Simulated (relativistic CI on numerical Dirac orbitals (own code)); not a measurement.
**Energy levels of Rf XLVIII**

These numbers are calculated, not measured: Dirac-Coulomb-Breit CI, KLI orbitals optimised for each configuration, model QED, unscaled Slater integrals (own radial code, finite nucleus).

CI space (outside the closed core [Ar] 3d10): 4s²4p⁶4d¹⁰4f¹¹, 4s²4p⁶4d⁹4f¹², 4s²4p⁶4d¹⁰4f¹⁰5s, 4s²4p⁶4d⁸4f¹³, 4s²4p⁶4d¹⁰4f⁹5s², 4s²4p⁵4d¹⁰4f¹², 4s²4p⁶4d¹⁰4f¹⁰5p, 4s²4p⁶4d¹⁰4f⁹5s5p, 4s²4p⁶4d¹⁰4f¹⁰5d, 4s²4p⁶4d⁹4f¹¹5s, 4s²4p⁴4d¹⁰4f¹³, 4s²4p⁶4d¹⁰4f⁹5p², 4s²4p⁶4d⁹4f¹⁰5s², 4s4p⁶4d¹⁰4f¹², 4s²4p⁵4d⁹4f¹³, 4s²4p⁶4d¹⁰4f¹⁰6s, 4p⁶4d¹⁰4f¹³, 4s4p⁶4d⁹4f¹³, 4s4p⁵4d¹⁰4f¹³, 4s4p⁶4d¹⁰4f¹¹5s, 4p⁶4d¹⁰4f¹²5s, 4p⁶4d¹⁰4f¹²5p. Levels of other configurations are missing.

```csv
No.,Configuration,Term,J,E (10³ cm⁻¹),%,Next component (%),Lifetime (s)
41,4s²4p⁶4d¹⁰4f¹¹,²F°,5/2,759.3,60,19 ⁴G°,1.77e-06
42,4f¹⁰(5I)5s,⁶I,17/2,3033.3,54,36 ⁴K,2.23e-06
43,4f¹⁰(5I)5s,⁴I,15/2,3057.1,39,25 ²K,8.81e-07
44,4f¹⁰(3G)5s,⁴G,11/2,3099.5,48,19 ⁶F,5.50e-07
45,4f¹⁰(1D)5s,²D,5/2,3113.4,27,25 ⁴P,2.64e-07
46,4f¹⁰(3G)5s,²G,9/2,3114.6,32,17 ²H,2.49e-07
47,4f¹⁰(1D)5s,²D,3/2,3120.6,36,17 ²P,4.14e-07
48,4f¹⁰(3H)5s,⁴H,13/2,3138.8,47,28 ⁶G,5.30e-07
49,4f¹⁰(3H)5s,²H,11/2,3156.2,32,18 ⁴G,2.42e-07
50,4f¹⁰(3F)5s,⁴F,9/2,3157.1,53,17 ⁶F,2.16e-07
51,4f¹⁰(3F)5s,⁴F,9/2,3166.4,37,26 ²G,3.25e-07
52,4f¹⁰(3F)5s,²F,7/2,3170.4,31,23 ⁴F,2.35e-07
53,4f¹⁰(3F)5s,²F,7/2,3176.1,27,26 ²G,1.90e-07
54,4f¹⁰(1D)5s,²D,5/2,3215.6,29,23 ⁴P,1.38e-07
55,4f¹⁰(1D)5s,²D,3/2,3222.4,35,18 ⁴F,7.32e-08
56,4f¹⁰(5I)5s,⁶I,15/2,3229.1,66,12 ⁴I,1.34e-06
57,4f¹⁰(5I)5s,⁴I,13/2,3243.8,40,32 ⁶I,1.37e-06
58,4f¹⁰(5I)5s,⁶I,17/2,3262.0,36,25 ²L,7.04e-07
59,4f¹⁰(5I)5s,⁴I,15/2,3276.9,36,27 ²L,7.10e-07
60,4f¹⁰(5F)5s,⁶F,11/2,3286.6,43,19 ⁴H,4.45e-07
61,4f¹⁰(5G)5s,⁶G,13/2,3292.8,40,29 ⁴H,1.03e-06
62,4f¹⁰(5F)5s,⁶F,9/2,3294.9,28,26 ⁴G,7.86e-07
63,4f¹⁰(5F)5s,⁶F,7/2,3295.6,29,17 ⁴G,4.62e-07
64,4f¹⁰(3L)5s,⁴L,19/2,3299.3,79,18 ⁴M,3.84e-06
65,4f¹⁰(5F)5s,⁴F,9/2,3300.0,29,24 ⁴H,3.78e-07
66,4f¹⁰(3D)5s,⁴D,1/2,3303.9,51,26 ⁶F,1.51e-07
67,4f¹⁰(5S)5s,⁶S,5/2,3304.1,31,26 ⁴F,4.49e-07
68,4f¹⁰(3P)5s,⁴P,1/2,3308.0,34,22 ²S,6.98e-08
69,4f¹⁰(5F)5s,⁴F,7/2,3308.3,35,22 ⁴D,2.14e-07
70,4f¹⁰(5G)5s,⁶G,11/2,3311.9,30,21 ²H,2.72e-07
```

Energies count from the lowest computed level; ° marks odd parity; lifetimes are radiative, by E1, M1, E2, M2 decay to levels of this space only. Percentages are summed over parent terms; the parents shown are those of the largest component, closed shells are left out there.

The mean weight of the leading LS term, summed over parents, in these 30 levels is 40 %, and that of the leading jj configuration (from the same eigenvectors) 94 %, so jj coupling describes them better and the LS labels are nominal.

At this charge energies of transitions that change n are usually good to better than 1 %, and those within a shell (Δn = 0) to a few per cent.

LS names give the leading component of a level, which can be under half, so a name can repeat, a term be missing and a line seem to break the LS rules.

Timing: the calculation behind this took 16 s on one thread (processor not recorded).
